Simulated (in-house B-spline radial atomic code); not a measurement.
Orbital energies and mean radii along the 19-electron series, configuration [Ar] 3d1. The effective charge is n√(-2ε), a non-relativistic measure. Computed with an all-electron radial atomic-structure program (B-spline basis): Dirac-Hartree-Fock, average of the configuration, finite nuclei.

For ions that NIST doesn't list, the configuration is carried over from the isoelectronic series.

```tsv
ion	Z	energy of 3d5/2 (Eh)	mean radius of 3d5/2 (bohr)	energy of 3d3/2 (Eh)	mean radius of 3d3/2 (bohr)	effective charge of 3d5/2
Fl95+	114	-548.56	0.10018	-569.74	0.094537	99.368
Mc96+	115	-559.78	0.099181	-581.82	0.093482	100.38
Lv97+	116	?	?	?	?	?
Ts98+	117	?	?	?	?	?
Og99+	118	-594.14	0.096281	-618.91	0.090425	103.41
```

**Question.** Fill in the row of Lv97+.

**Answer.** energy of 3d5/2 (Eh): -571.12; mean radius of 3d5/2 (bohr): 0.098196; energy of 3d3/2 (Eh): -594.04; mean radius of 3d3/2 (bohr): 0.092445; effective charge of 3d5/2: 101.39.

**Question.** Fill in the row of Ts98+.

**Answer.** energy of 3d5/2 (Eh): -582.57; mean radius of 3d5/2 (bohr): 0.09723; energy of 3d3/2 (Eh): -606.4; mean radius of 3d3/2 (bohr): 0.091426; effective charge of 3d5/2: 102.4.

**Question.** How does the screening of 3d5/2 change?

**Answer.** Z less the effective charge goes from 14.63 at Z = 114 to 14.59 at Z = 118.

Run times: 5 timed runs behind this took 0.35 to 0.88 s of wall time each (median 0.48 s), on one thread (processor not recorded).
